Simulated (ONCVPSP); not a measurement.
**Ti: ONCV pseudisation with LDA (Perdew-Zunger), scalar-relativistic reference atom.**

| Property | Result |
| --- | --- |
| Element | Ti (Z = 22) |
| Generator | ONCVPSP 4.0.1 |
| Type | optimised norm-conserving Vanderbilt (ONCV) |
| Functional | LDA (Perdew-Zunger) |
| Relativity | scalar-relativistic |
| Frozen core | [Ne] 3s2 |
| Valence charge | 10 |
| Reference configuration | 3p6 3d2 4s1 (charge +1) |
| Partial waves | 4s: rc 3.05 bohr, ncon 4, nbas 7, qcut 2.8 1/bohr, 1 projector; 3p: rc 1.65 bohr, ncon 4, nbas 8, qcut 9 1/bohr, 3 projectors, debl 1.1 Ha; 3d: rc 2.10 bohr, ncon 5, nbas 10, qcut 8.7 1/bohr, 2 projectors, debl 2.6 Ha |
| Local potential | polynomial inside 1.25 bohr (lpopt 5, dvloc0 3 Ha) |
| Core correction | Teter function, fcfact 4.5, rcfact 1.35 |

In the p channel the program set the typed energies aside and used -1.696, 0.250, 1.350 Ha.

All-electron outer shells of the reference configuration (LDA (Perdew-Zunger), scalar-relativistic, ld1.x):

| shell | level (eV) | outermost node (bohr) | outermost maximum (bohr) |
| --- | --- | --- | --- |
| 3s | -69.63 | 0.40 | 0.87 |
| 3p | -46.15 | 0.37 | 0.90 |
| 3d | -11.64 | – | 0.97 |
| 4s | -10.60 | 1.24 | 2.74 |

Calculated quality:

| Property | Result |
| --- | --- |
| Cutoffs needed | 26 Ha and 30 Ha (the cutoffs (Ha) at which the residual kinetic energy of the hardest occupied pseudo-wave falls to 1 and 0.1 mHa per electron) |
| Ghost test | ghosts flagged at negative energy: s at -43.7 eV; no localised positive-energy state flagged; a true bound ghost makes a file unfit for plane-wave use |
| Configuration tests | 1 of 4 tests not solved or not reliable |
| rms error of d²Exc/dni dnj | 5.28 mHa without and 3.53 mHa with the model core |

Generation and tests took about 3.4 s on one core of a shared server CPU.
